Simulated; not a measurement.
H$_{2}$N, charge -1, singlet, geometry from GFN2-xTB (a state made from the parent by changing its charge) (a gas-phase anion, which may not be bound at this level); the program with MP2/def2-SVPD.

The program was given this input:
Input:
```yaml
crystal:
  periodic: [false, false, false]
  atoms:
    - {symbol: N, position_ang: [0.00830871, 0.14420838, 0.03600876]}
    - {symbol: H, position_ang: [-0.83900747, -0.45692595, -0.13059056]}
    - {symbol: H, position_ang: [0.78084648, -0.55253269, -0.12147079]}
basis:
  gaussian:
    orbitals: def2-SVPD
total_charge: -1
magnetization: {spin_polarized: false}
correlation: {method: mp2, electrons: outside_noble_gas}
accuracy: high
```

Predict the main parts of the log of this run.


```
Functional definition: HF
697 factors; integrals over basis functions are off by at most 3.2e-9 eV
mean field evaluation 1: about -1509.0109 eV, gradient 1.3e1 eV
mean field evaluation 2: about -1509.0124 eV, gradient 1.3e1 eV
mean field evaluation 4: about -1509.5395 eV, gradient 2.0e0 eV
mean field evaluation 8: about -1509.5553 eV, gradient 3.4e-2 eV
mean field -1509.55535495 eV, -55.4751360809 hartree, gradient 1.5e-8 eV, S^2 0.000000; 0 other end points of the search recorded, 0 dependent functions left out
1 core orbitals not correlated
reference -1509.55535495 eV, -55.4751360809 hartree; 4, 4 occupied and 31, 31 virtual orbitals, 697 factors
second order -5.87578557 eV of doubles, -0.00000000 eV of singles
Total energy: -1515.43114051 eV, -55.6910672178 hartree
```
